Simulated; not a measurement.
Values are calculated unless marked as measured or tabulated.
The berkelium ion Bk34+, 63 electrons, occupied as [Kr] 4d10 4f14 5s2 5p1 (the NIST ground configuration).

Level of theory: non-relativistic Kohn-Sham, LDA (Slater exchange, Perdew-Wang correlation), spin-unpolarised, spherical densities, point nucleus; relativity is left out, which matters for an element this heavy (a radial shooting solver on a logarithmic mesh with Libxc functionals).

Energy parts (eV):
| part | energy |
|---|---|
| total | -777171.95 |
| kinetic | 777010.94 |
| electron-nucleus | -1775403.20 |
| Hartree | 232691.96 |
| exchange-correlation | -11471.66 |

Orbitals (lengths in bohr, moments of r in powers of bohr; r(90%) holds 90 % of the orbital's charge):
orbital,occ.,eigenvalue (eV),r(90%),<r^4>
1s,2,-113134.1,0.0277,2.651e-07
2s,2,-20700.44,0.0996,0.00004104
2p,6,-20104.36,0.0883,0.00002533
3s,2,-6061.525,0.234,0.001289
3p,6,-5766.055,0.226,0.001110
3d,10,-5213.511,0.203,0.0006977
4s,2,-2287.247,0.478,0.02278
4p,6,-2147.612,0.480,0.02289
4d,10,-1886.728,0.480,0.02242
4f,14,-1524.583,0.465,0.01937
5s,2,-1163.859,0.861,0.2463
5p,1,-1101.104,0.878,0.2650

The highest occupied level is 5p at -1101.1 eV. Virial ratio -V/T = 2.00021. Summed over all electrons, <r^2> = 5.506 bohr^2, which gives a Langevin (diamagnetic) susceptibility term of -4.36 x 10^-6 cm^3/mol. The density falls to 0.001 e/bohr^3 at r = 1.34 bohr. The electron density at the nucleus is 6.595e+05 e/bohr^3.

The calculation behind this took 0.11 s (wall time) on one thread (processor not recorded).
